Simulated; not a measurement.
Cf53+, configuration [Kr] 4d8 5p1 (not the ground configuration).

All-electron calculation, scalar-relativistic Kohn-Sham, SCAN, spin-polarised, spherical densities, finite nucleus; open shells are filled with parallel spins first (spin-orbit coupling, left out, can overturn this in heavy ions); meta-GGA in the generalised Kohn-Sham scheme; Fermi nuclear charge, rms radius 5.84 fm (estimated from 0.836 A^(1/3) + 0.57 fm). Program: a radial shooting solver on a logarithmic mesh with Libxc functionals.

Energy parts (eV):
part                       energy
total                  -839872.27
kinetic                1026608.84
electron-nucleus      -2025788.56
Hartree                 170615.26
exchange-correlation    -11307.82

Orbitals (lengths in bohr, moments of r in powers of bohr; <r^-3> diverges for s and p1/2):
| orbital | occ. | eigenvalue (eV) | <r^-3> | <r^2> | <1/r> |
|---|---|---|---|---|---|
| 1s up | 1 | -138368.9 | - | 0.0002179 | 138.0 |
| 1s down | 1 | -138368.0 | - | 0.0002179 | 138.0 |
| 2s up | 1 | -28778.06 | - | 0.003224 | 32.61 |
| 2s down | 1 | -28775.44 | - | 0.003224 | 32.62 |
| 2p up | 3 | -23859.04 | 62500 | 0.002990 | 26.21 |
| 2p down | 3 | -23856.08 | 62510 | 0.002990 | 26.22 |
| 3s up | 1 | -9414.288 | - | 0.02034 | 12.06 |
| 3s down | 1 | -9412.250 | - | 0.02033 | 12.05 |
| 3p up | 3 | -8054.338 | 15920 | 0.02224 | 10.29 |
| 3p down | 3 | -8051.975 | 15920 | 0.02223 | 10.29 |
| 3d up | 5 | -7005.751 | 1659 | 0.01853 | 9.448 |
| 3d down | 5 | -7002.309 | 1659 | 0.01852 | 9.448 |
| 4s up | 1 | -4199.457 | - | 0.08293 | 5.654 |
| 4s down | 1 | -4188.933 | - | 0.08302 | 5.649 |
| 4p up | 3 | -3712.255 | 5211 | 0.09397 | 4.997 |
| 4p down | 3 | -3702.145 | 5200 | 0.09403 | 4.993 |
| 4d up | 5 | -3294.740 | 535.1 | 0.09483 | 4.615 |
| 4d down | 3 | -3284.312 | 535.2 | 0.09479 | 4.615 |
| 5p up | 1 | -2120.920 | 2179 | 0.2837 | 2.860 |

The highest occupied level is 5p up at -2120.9 eV. Spin moment in Bohr magnetons: 3. The spin density at the nucleus is 102.28 e/bohr^3 (1s -36.11, 2s -24.32, 3s 70.77, 4s 91.94). The density falls to 0.001 e/bohr^3 at r = 1.04 bohr.

Empty levels of this run are not shown, since the potential may be unsettled where no density lies.

Time and hardware: the calculation behind this took 0.19 s on one thread (processor not recorded).
